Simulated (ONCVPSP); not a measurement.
## aluminium (Al) ONCV: all-electron and pseudo phase curves

aluminium, optimised norm-conserving Vanderbilt (ONCV), made with ONCVPSP 4.0.1 (LDA (Perdew-Wang 92), scalar-relativistic). Core [Ne], reference 3s1 (charge +2). Waves: 3s: rc 1.65 bohr, ncon 5, nbas 9, qcut 3.1 1/bohr, 2 projectors, debl 1.8 Ha; p scattering state at 0.47 Ha: rc 1.70 bohr, ncon 3, nbas 7, qcut 4.4 1/bohr, 1 projector. Local part: polynomial inside 1.05 bohr (lpopt 5, dvloc0 6 Ha). Core correction: Teter function, fcfact 4.5, rcfact 1.1.

In the p channel the program set the typed energies aside and used 0.050 Ha.

The phase is arctan(r·R′/R) of the radial function R(r), unwrapped; energies in Ha, scanned from -2 to 5 Ha. A pole is an energy at which the radial function vanishes at the test radius. The pseudo phase is shifted by a multiple of π to meet the all-electron one at the reference energy, and phase errors are pseudo minus all-electron; the curves can meet again beyond the range given. Levels narrower than the energy grid can be missing from the lists of poles.

Task: For each channel, where are the poles, and over which energies does the pseudopotential scatter like the atom?

Result:

```json
{"channel": "s", "radius (bohr)": "1.68", "reference energy (Ha)": "-0.88", "poles, all-electron": "2.25", "poles, pseudo": "2.16, 4.64", "unbroken range about the reference energy with phases within 0.05 rad": "below 2.8", "phase error 1 Ha above the reference energy (rad)": "-0.001"}
{"channel": "p", "radius (bohr)": "1.73", "reference energy (Ha)": "0.05", "poles, all-electron": "2.27", "poles, pseudo": "1.88", "unbroken range about the reference energy with phases within 0.05 rad": "-0.7 to 2.0", "phase error 1 Ha above the reference energy (rad)": "-0.016"}
```

Phases in the p channel:

| E (Ha) | all-electron | pseudo |
| --- | --- | --- |
| -1.98 | 1.037 | 0.970 |
| -1.80 | 0.972 | 0.904 |
| -1.62 | 0.890 | 0.821 |
| -1.44 | 0.785 | 0.714 |
| -1.26 | 0.646 | 0.573 |
| -1.08 | 0.461 | 0.389 |
| -0.90 | 0.219 | 0.155 |
| -0.72 | -0.069 | -0.117 |
| -0.54 | -0.366 | -0.394 |
| -0.36 | -0.628 | -0.639 |
| -0.18 | -0.834 | -0.837 |
| 0.00 | -0.989 | -0.989 |
| 0.18 | -1.106 | -1.106 |
| 0.36 | -1.195 | -1.197 |
| 0.54 | -1.264 | -1.270 |
| 0.72 | -1.320 | -1.329 |
| 0.90 | -1.366 | -1.379 |
| 1.08 | -1.405 | -1.422 |
| 1.26 | -1.438 | -1.459 |
| 1.44 | -1.467 | -1.494 |
| 1.62 | -1.493 | -1.526 |
| 1.80 | -1.517 | -1.557 |
| 1.98 | -1.539 | -1.587 |
| 2.16 | -1.559 | -1.619 |
| 2.34 | -1.579 | -1.653 |
| 2.52 | -1.598 | -1.691 |
| 2.70 | -1.617 | -1.735 |
| 2.88 | -1.636 | -1.790 |
| 3.06 | -1.655 | -1.862 |
| 3.24 | -1.676 | -1.967 |
| 3.42 | -1.698 | -2.132 |
| 3.60 | -1.722 | -2.424 |
| 3.78 | -1.749 | -2.933 |
| 3.96 | -1.780 | -3.538 |
| 4.14 | -1.817 | -3.945 |
| 4.32 | -1.862 | -4.168 |
| 4.50 | -1.919 | -4.300 |
| 4.68 | -1.993 | -4.384 |
| 4.86 | -2.097 | -4.444 |

Time and hardware: the ONCVPSP run behind this needed 1.7 s of wall time on one thread (processor not recorded).
